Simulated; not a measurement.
Ionisation ladder of mendelevium, from Md2+ to Md23+. Each ion is in the ground configuration listed by NIST, and IE = E(next ion) - E(this ion). Calculated with a radial shooting solver on a logarithmic mesh with Libxc functionals: scalar-relativistic Kohn-Sham, SCAN, spin-polarised, spherical densities, finite nucleus; open shells are filled with parallel spins first (spin-orbit coupling, left out, can overturn this in heavy ions); meta-GGA in the generalised Kohn-Sham scheme; Fermi nuclear charge, rms radius 5.89 fm (estimated from 0.836 A^(1/3) + 0.57 fm).

species       configuration  IE, Delta-SCF (eV)  -e(HOMO) (eV)     HOMO  <r> HOMO (bohr)  IE, NIST (eV)       kind  error (eV)
Md2+              [Rn] 5f13              27.576         20.105  5f down             1.08           24.3  semi-emp.      +3.276
Md3+              [Rn] 5f12              43.435         35.219  5f down             1.04           40.0  semi-emp.      +3.435
Md4+              [Rn] 5f11              60.560         51.756  5f down             1.00             54     theory      +6.460
Md5+              [Rn] 5f10              78.765         69.441  5f down            0.974             76     theory      +2.765
Md6+               [Rn] 5f9              97.957         88.156  5f down            0.948             96     theory      +1.957
Md7+               [Rn] 5f8              118.03         107.81  5f down            0.925            115     theory        +2.9
Md8+               [Rn] 5f7              145.68         134.76  6p down             1.35            144     theory        +1.8
Md9+               [Rn] 5f6              167.93         153.33  6p down             1.32            162     theory        +5.9
Md10+              [Rn] 5f5              190.91         172.46  6p down             1.29            187     theory        +3.9
Md11+              [Rn] 5f4              164.95         192.15  6p down             1.26            215     theory       -50.0
Md12+          [Hg] 5f7 6p2              223.12         205.69    6p up             1.27            240     theory       -16.9
Md13+          [Hg] 5f6 6p2              234.48         225.68    6p up             1.25            260     theory       -25.5
Md14+          [Hg] 5f6 6p1              251.92         243.63    6p up             1.23            282     theory       -30.1
Md15+              [Hg] 5f6              289.08         276.35    5f up            0.833            307     theory       -17.9
Md16+              [Hg] 5f5              315.01         301.99    5f up            0.819            334     theory       -19.0
Md17+              [Hg] 5f4              341.52         328.23    5f up            0.806            360     theory       -18.5
Md18+              [Hg] 5f3              368.57         355.02    5f up            0.794            386     theory       -17.4
Md19+              [Hg] 5f2              396.14         382.35    5f up            0.782            412     theory       -15.9
Md20+              [Hg] 5f1              424.15         410.16    5f up            0.770            438     theory       -13.9
Md21+                  [Hg]              466.39         456.94       6s            0.994            462     theory        +4.4
Md22+    [Xe] 4f14 5d10 6s1              490.21         480.64    6s up            0.986            486     theory        +4.2
Md23+        [Xe] 4f14 5d10              668.18         652.55       5d            0.667            659     theory        +9.2

Reference values: NIST Atomic Spectra Database (exp. = measured, semi-emp. = semi-empirical, theory = theoretical value adopted there). Errors are taken from the NIST values before rounding. The ionisation energy per charge of the ion left behind rises most, in proportion, at Md23+ ([Xe] 4f14 5d10), from 21.314 to 27.841 eV. Open shells are spherical and high-spin; term and fine-structure splittings are not resolved. Spin-orbit splitting is averaged out at the scalar-relativistic level. Where the value falls from one ion to the next, the NIST configurations are not the lowest of this model.

Time and hardware: 23 timed runs behind this took 0.27 to 0.36 s of wall time each (median 0.31 s), on one thread (processor not recorded).
